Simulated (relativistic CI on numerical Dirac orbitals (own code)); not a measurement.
Inner-shell lines of Md89+

Method of calculation: Dirac-Coulomb-Breit CI, orbitals from a KLI potential per configuration, QED by a radiative potential, valence Slater integrals scaled by 0.85 (own radial code, finite nucleus).

CI space (outside the closed core 1s2 2s2): 2p⁶3s², 2p⁵3s²3d, 2p⁵3s²4s, 2p⁵3s²4d, 2p⁵3s3p3d, 2p⁶3s3p, 2p⁵3s3p4s. Levels of other configurations are missing.

The table holds the strongest lines. The upper levels have an inner-shell vacancy. Auger decay, open to those above the ionisation limit, is not computed, and radiative decays to configurations outside the model are missing too. Absolute energies can be off by a few tenths of a per cent, and at this charge the scaling can make term splittings too narrow, so close lines can change order. LS names give the leading component, which can be well under half, for lower levels too. Brackets number the levels in order of energy.

```
 E (eV)                Upper             Lower   A (s⁻¹)  gA (s⁻¹)
17844.3   2p⁵3s3p3d ³D3 [81]  2p⁶3s3p ³P°2 [4]  2.22e+15  1.56e+16
17849.7   2p⁵3s3p3d ³P1 [39]  2p⁶3s3p ³P°0 [2]  8.98e+15  2.69e+16
17850.1   2p⁵3s3p3d ³D2 [41]  2p⁶3s3p ³P°1 [3]  9.98e+15  4.99e+16
17852.8   2p⁵3s3p3d ³D3 [83]  2p⁶3s3p ³P°2 [4]  5.76e+15  4.03e+16
17854.0   2p⁵3s3p3d ³D1 [43]  2p⁶3s3p ³P°1 [3]  9.23e+15  2.77e+16
17860.3   2p⁵3s3p3d ¹D2 [93]  2p⁶3s3p ¹P°1 [5]  6.96e+15  3.48e+16
17860.3   2p⁵3s²3d ¹P°1 [27]    2p⁶3s² ¹S0 [1]  9.95e+15  2.98e+16
17867.4   2p⁵3s3p3d ¹P1 [94]  2p⁶3s3p ¹P°1 [5]  9.79e+15  2.94e+16
17868.5   2p⁵3s3p3d ¹S0 [95]  2p⁶3s3p ¹P°1 [5]  1.00e+16  1.00e+16
17871.4   2p⁵3s3p3d ³P2 [88]  2p⁶3s3p ³P°2 [4]  8.03e+15  4.01e+16
17873.6   2p⁵3s3p3d ³P1 [89]  2p⁶3s3p ³P°2 [4]  5.85e+15  1.75e+16
23699.2  2p⁵3s3p3d ³D2 [121]  2p⁶3s3p ³P°1 [3]  5.07e+15  2.53e+16
23702.5  2p⁵3s3p3d ³D1 [120]  2p⁶3s3p ³P°0 [2]  4.75e+15  1.42e+16
23721.9  2p⁵3s3p3d ³P1 [123]  2p⁶3s3p ³P°1 [3]  4.96e+15  1.49e+16
23726.0  2p⁵3s3p3d ³P2 [155]  2p⁶3s3p ³P°2 [4]  6.62e+15  3.31e+16
23730.0  2p⁵3s3p3d ⁵P1 [156]  2p⁶3s3p ³P°2 [4]  6.66e+15  2.00e+16
23731.2  2p⁵3s²3d ³D°1 [117]    2p⁶3s² ¹S0 [1]  7.34e+15  2.20e+16
23732.3  2p⁵3s3p3d ³D1 [161]  2p⁶3s3p ¹P°1 [5]  6.28e+15  1.88e+16
23734.1  2p⁵3s3p3d ³F2 [162]  2p⁶3s3p ¹P°1 [5]  6.69e+15  3.34e+16
23738.5  2p⁵3s3p3d ³D3 [157]  2p⁶3s3p ³P°2 [4]  6.59e+15  4.61e+16
```

Time and hardware: the calculation behind this needed 0.53 s (wall time) on one thread (processor not recorded).
